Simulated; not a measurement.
A run on CH₆AlFSn (`[CH3][SnH2][AlH][F]`) with other settings.

```yaml
crystal:
  periodic: [false, false, false]
  atoms:
    - {symbol: C, position_ang: [0.491503, 1.846527, 0.028676]}
    - {symbol: Sn, position_ang: [-0.700761, -0.262201, -0.203258]}
    - {symbol: Al, position_ang: [0.245116, -1.938256, 0.098421]}
    - {symbol: F, position_ang: [-0.310086, -3.532926, -0.077750]}
    - {symbol: H, position_ang: [1.222136, 1.457910, -1.091149]}
    - {symbol: H, position_ang: [-0.146325, 2.876459, -0.001665]}
    - {symbol: H, position_ang: [1.247903, 1.255759, 0.791080]}
    - {symbol: H, position_ang: [-1.571177, 0.324948, 1.505659]}
    - {symbol: H, position_ang: [-1.793220, 0.129482, -1.144593]}
    - {symbol: H, position_ang: [1.710252, -2.451061, -0.009623]}
basis:
  gaussian: {orbitals: def2-TZVPD}
hamiltonian: {xc: {name: PBE0}}
```

```sh
$ dft run in.yaml --threads 4 --pin off --events-out ev --progress --plain --max-ram 10444MiB
```

Output, abridged:

```
Functional definition: PBE0
1459 factors; their error is unknown
mean field evaluation 1: about -16262.2674 eV, gradient 5.6e1 eV
mean field evaluation 2: about -16245.3886 eV, gradient 1.0e2 eV
mean field evaluation 4: about -16268.8482 eV, gradient 4.2e0 eV
mean field evaluation 8: about -16268.8891 eV, gradient 1.6e-1 eV
mean field evaluation 16: about -16268.9682 eV, gradient 1.5e-4 eV
mean field -16268.96821278 eV, -597.8735543169 hartree, gradient 3.5e-5 eV, S^2 0.000000; 0 other end points of the search recorded, 0 dependent functions left out
reference -16268.96826611 eV, -597.8735562767 hartree; 28, 28 occupied and 202, 202 virtual orbitals, 1459 factors
Total energy: -16268.96826611 eV, -597.8735562767 hartree
```

Hardware: 4 threads of an Intel Xeon Platinum 8488C on a shared host. Wall time 1.9 s, peak host memory 0.48 GiB.
